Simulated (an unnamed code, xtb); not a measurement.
One start, two levels: GeH3(tBu) (intended: SMILES C[C](C)(C)[GeH3]), bond C3-H11 stretched by 1.4 A.

```xyz
17

Ge    -1.5544     0.9667    -0.0179
C      0.1545    -0.0809    -0.0822
C      1.1829     0.5792     0.8298
C      0.6770    -0.1026    -1.5145
C     -0.1117    -1.5062     0.3898
H     -1.3318     2.4219    -0.3076
H     -2.5517     0.4682    -1.0219
H     -2.2115     0.8831     1.3289
H      2.1178     0.0187     0.8251
H      1.3919     1.5955     0.4988
H      0.3451     0.6771     3.1731
H      0.8561     0.9104    -1.8735
H     -0.0437    -0.5788    -2.1782
H      1.6138    -0.6562    -1.5745
H     -0.8678    -1.9823    -0.2346
H     -0.4650    -1.5082     1.4196
H      0.7976    -2.1056     0.3394
```
Charge 0, spin multiplicity 1.

With GFN2-xTB (xtb 6.7.1) the first stationary point (minimum) lies 103.1 kcal/mol below the start; the intended bonds are there; point group C3v.

What does PBE0/def2-TZVP, restricted in the unnamed code give from the same start?

The same connectivity: the first stationary point (minimum) lies 117.3 kcal/mol below the start; the intended bonds are there; point group C3v.
Distances (Å): Ge1–C2 1.982, Ge1–H6 1.542, Ge1–H7 1.542, Ge1–H8 1.542, C2–C3 1.525, C2–C4 1.525, C2–C5 1.525, C3–H9 1.097, C3–H10 1.094, C3–H11 1.094, C4–H12 1.094, C4–H13 1.094, C4–H14 1.097, C5–H15 1.094 (the first ones only); angles (°): C2–Ge1–H6 110.3, C2–Ge1–H7 110.3, C2–Ge1–H8 110.3, H6–Ge1–H7 108.6, H6–Ge1–H8 108.6, H7–Ge1–H8 108.6, Ge1–C2–C3 109.0, Ge1–C2–C4 109.0, Ge1–C2–C5 109.0, C3–C2–C4 110.0, C3–C2–C5 110.0, C4–C2–C5 110.0, C2–C3–H9 110.1, C2–C3–H10 111.9 (the first ones only). The multiplicity was held at 1; other spin states were not compared, and one may lie lower. Bonds are judged by distance (1.2 times the sum of covalent radii, 1.32 for bridging hydrogen, 1.5 where pieces are held stiffly; atoms across a flat four-ring of two O, N, S or halogen bridges, and doubly bridged s-block atoms, are not joined).
